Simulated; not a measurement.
Species: CdCl, charge 1, multiplicity 1. SMILES: [Cl][Cd+]
Structure (B3LYP-D3(BJ)/def2-TZVP minimum search):
```xyz
2

Cd     0.0000     0.0000    -0.5928
Cl     0.0000     0.0000     1.6737
```
Charge +1, spin multiplicity 1.

Wanted: vertical ionisation energy to the doublet, in eV. Set-up: 6-31G* and kin with 6d, 5d where marked; each state is the SCF solution reached for its charge and spin; open shells spin-unrestricted; LANL2DZ with its own core potentials from Na on; def2 sets with scalar-relativistic core potentials past Kr; no spin-orbit coupling. First-principles rows: single points at B3LYP-D3(BJ) geometries. The spin state of an ion or metal species was assumed, not searched.

| species | coefficient | E at B3LYP/6-31G* with LANL2DZ past Ar, Eh | E at PBE/def2-TZVPD, Eh |
|---|---|---|---|
| charge 2, doublet | +1 | -507.34829 | -626.86707 |
| charge 1, singlet | -1 | -507.96417 | -627.49725 |

 1 Eh = 27.2114 eV.

Task: Compute it at each level from the table.

Result: 
- B3LYP/6-31G* with LANL2DZ past Ar: the sum of coefficient times E is 0.61588 Eh, or 16.759 eV. Result: 16.76 eV.
- PBE/def2-TZVPD: the sum of coefficient times E is 0.63018 Eh, or 17.148 eV. Result: 17.15 eV.
